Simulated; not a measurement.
`BC(C)F` + `C=C[SiH2]N` → `BN[SiH2]C=C` + `CCF`  (ligand exchange at a B–C bond)

Computed with an electronic-structure code on PBE0-D4/def2-TZVP structures; ΔE is electronic, products minus reactants. CCSD(T)/CBS adds triple-zeta CCSD(T) − MP2 to the extrapolated MP2 energy (def2 sets, frozen cores). DFT in def2-TZVPP. One conformer a species, not always the lowest.

| level | ΔE (eV) |
| --- | --- |
| LDA (SPW92) | -1.57 |
| PBE-D4 | -1.54 |
| HF/def2-TZVPP | -1.56 |
| HF/CBS(def2) | -1.56 |

What does CCSD(T)/CBS give? (Estimate.)

Computed: -1.56 eV. The listed levels differ from it by -0.01, 0.02, 0.00, 0.00 eV.

What do rigid-rotor, harmonic-oscillator terms from PBE0-D4/def2-TZVP frequencies (298.15 K, 1 bar) make of the CCSD(T)/CBS value? (Best estimate.)

Computed: ΔZPE = +0.10 eV, ΔH = -1.48 eV, ΔS = -11 J/(mol·K), ΔG = -1.45 eV.

Largest T1 diagnostic among the species: 0.012.

In def2-TZVPP, CCSD(T) changes the Hartree–Fock value by −0.03 eV (the triples alone add −0.02 eV) and MP2 changes it by −0.05 eV. At CCSD(T), def2-SVP lies −0.19 eV from the extrapolated value and def2-TZVPP −0.03 eV.

CCSD(T)/CBS has its own doubt, a few kJ/mol and more with outer-core shells, so smaller differences from it don't rank the levels.

Wall times of runs on species here (8 to 13 atoms): PBE-D4/def2-TZVPP single point (4 runs), 1.6 to 6 s each; PBE0-D4/def2-TZVP vibrational analysis (4 runs), 30 s to 5.3 min each. They ran on 2 to 4 threads of Arm Neoverse V2 (where recorded). Some hosts were shared, and the program was a development build.
